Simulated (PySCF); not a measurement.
Gas-phase reaction: 2 CH3COOH + i-Si4H10 = 3 H2CSiH2 + Si(OH)3OCH3

Computed with PySCF and rigid-rotor harmonic-oscillator thermochemistry at 1 bar. † marks an energy on the PBE0/def2-TZVP geometry and frequencies; other levels use their own. MP2 and CCSD(T) freeze the core. All species are closed-shell singlets. No R ln 2 is added for the mirror-image form of Si(OH)3OCH3. H2CSiH2, Si(OH)3OCH3: computed as isolated molecules; such fragments, hydroxides, amides, oligomers or adducts are transient or little studied in the gas. MP2 isn't extrapolated to the basis-set limit; its ΔH°(298 K) is 131.9 kJ in def2-SVP and -11.8 kJ in def2-TZVPP. CCSD(T) isn't extrapolated to the basis-set limit. The harmonic model lacks anharmonicity and excited electronic states, which grow with temperature; levels with a mode under 35 cm⁻¹ are left out. Internal rotation in CH3COOH, i-Si4H10, Si(OH)3OCH3 is treated as a harmonic vibration of one conformer, which makes the entropy rough.

```
level               ΔE electronic, kJ  ΔH°(298 K), kJ  ΔS°(298 K), J/K  ΔG°(2000 K), kJ
------------------  -----------------  --------------  ---------------  ---------------
CCSD(T)/def2-SVP†                 138             140              129             -110
HF/def2-TZVP†                      45              47              129             -203
M06-2X/def2-TZVP†                 -14             -12              129             -262
MP2/def2-TZVPP†                   -14             -12              129             -262
PBE0/def2-SVP†                    203             205              129              -45
PBE0/def2-TZVP                     89              91              129             -160
ωB97X-V/def2-TZVP†                 87              89              129             -162
```
ΔH° is lowest at M06-2X/def2-TZVP† and highest at PBE0/def2-SVP†. No reference value is set beside these.
